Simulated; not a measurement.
Effect of the nuclear size on the curium ion Cm+, [Rn] 5f7 7s2. Calculated with a radial shooting solver on a logarithmic mesh with Libxc functionals: Dirac Kohn-Sham, PBE, spin-unpolarised, spherical densities, finite nucleus; open shells are shared between the two j in proportion to 2j + 1; Fermi nuclear charge, rms radius 5.8153 fm. The rms radius is varied about that value; shifts are against it.

| rms radius (fm) | total energy shift (eV) | density at nucleus (e/bohr^3) | 1s1/2 shift (meV) | 2s1/2 shift (meV) | 5p1/2 shift (meV) | 6s1/2 shift (meV) | 6p1/2 shift (meV) | 7s1/2 shift (meV) | 7p1/2 (empty) shift (meV) |
|---|---|---|---|---|---|---|---|---|---|
| 5.0651 | -130 | 9.455e+06 | -49600 | -8740 | -7.91 | -27.8 | 0.945 | -2.44 | 0.987 |
| 5.3443 | -82.4 | 9.142e+06 | -31500 | -5540 | -5.03 | -17.6 | 0.597 | -1.55 | 0.626 |
| 5.8153 | 0 | 8.671e+06 | 0.000 | 0.000 | 0.000 | 0.000 | 0.000 | 0.000 | 0.000 |
| 6.2398 | 76.4 | 8.296e+06 | 29200 | 5140 | 4.69 | 16.3 | -0.549 | 1.43 | -0.580 |
| 6.6818 | 158 | 7.947e+06 | 60400 | 10600 | 9.74 | 33.8 | -1.13 | 2.97 | -1.20 |

Slopes of the eigenvalues against <r^2> in GHz/fm^2, as finite differences over the two radii next to the reference (eigenvalue slopes, not the field-shift constants of lines): 1s1/2 1410000, 2s1/2 249000, 5p1/2 227, 6s1/2 792, 6p1/2 -26.7, 7s1/2 69.5, 7p1/2 (empty) -28.1.

Timing: 5 timed runs behind this took 0.3 s of wall time each, on one thread (processor not recorded).
